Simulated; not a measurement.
The numbers below are computed, except where a source is named.
Lr, 103 electrons, occupied as [Rn] 5f14 7s2 7p1. Level of theory: non-relativistic Kohn-Sham, Slater X-alpha with alpha = 0.634, spin-unpolarised, spherical densities, point nucleus; relativity is left out, which matters for an element this heavy (a radial shooting solver on a logarithmic mesh with Libxc functionals).

Radial electron density D(r) = 4 pi r^2 rho(r):

| r (bohr) | D(r) (e/bohr) |
|---|---|
| 0.0008086 | 5.499 |
| 0.001122 | 9.933 |
| 0.001571 | 17.74 |
| 0.002198 | 30.53 |
| 0.003051 | 49.38 |
| 0.00427 | 75.38 |
| 0.005975 | 104.5 |
| 0.008361 | 127.6 |
| 0.01161 | 134.2 |
| 0.01624 | 127.1 |
| 0.02273 | 131.4 |
| 0.03155 | 166.1 |
| 0.04415 | 195.4 |
| 0.06178 | 177.8 |
| 0.08645 | 177.8 |
| 0.12 | 193.4 |
| 0.1679 | 145.4 |
| 0.235 | 148.6 |
| 0.3262 | 116.9 |
| 0.4565 | 55.27 |
| 0.6388 | 58.61 |
| 0.8939 | 34.10 |
| 1.241 | 16.32 |
| 1.736 | 7.225 |
| 2.43 | 1.965 |
| 3.373 | 0.9684 |
| 4.72 | 0.6550 |
| 6.605 | 0.2300 |
| 9.242 | 0.04025 |
| 12.83 | 0.003626 |
| 17.95 | 0.0001165 |

D(r) has 5 maxima, at r = 0.0111, 0.0452, 0.113, 0.255, 0.609 bohr, and minima at 0.0185, 0.0731, 0.191, 0.483 bohr, inside which lie 1.89, 11.35, 31.40, 62.10 electrons.

The calculation behind this took 0.14 s of wall time on one thread (processor not recorded).
